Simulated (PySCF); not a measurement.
BFH5N, neutral, multiplicity 1. Atoms are numbered in the order given.

```xyz
8

B      0.6492    -0.2647     0.0000
H      1.2974    -0.2320     1.0229
H      1.2974    -0.2320    -1.0229
F     -0.3754    -1.2201     0.0000
N     -0.1911     1.1857     0.0000
H     -0.7852     1.2452    -0.8232
H      0.4457     1.9774     0.0000
H     -0.7852     1.2452     0.8232
```

Coordinates come from a B3LYP-D3(BJ)/def2-TZVP optimisation.

All values below come from HF/pcSseg-2 in PySCF.

GIAO shieldings, no solvent; atoms alike by connectivity are averaged. δ = σ(ref) − σ: ¹¹B against BF3 (σ = 104.0 ppm); ¹H against TMS (σ = 31.98 ppm); ¹⁹F against CFCl3 (σ = 237.3 ppm); ¹⁵N against NH3 (σ = 262.2 ppm), references at their B3LYP-D3(BJ)/def2-TZVP geometries, non-relativistic.

| nucleus | atoms | count | δ (ppm) |
|---|---|---|---|
| ¹¹B | B1 | 1 | -9.5 |
| ¹H | H2, H3 | 2 | 3.11 |
| ¹H | H6, H7, H8 | 3 | 2.93 |
| ¹⁹F | F4 | 1 | -182.5 |
| ¹⁵N | N5 | 1 | 39.2 |
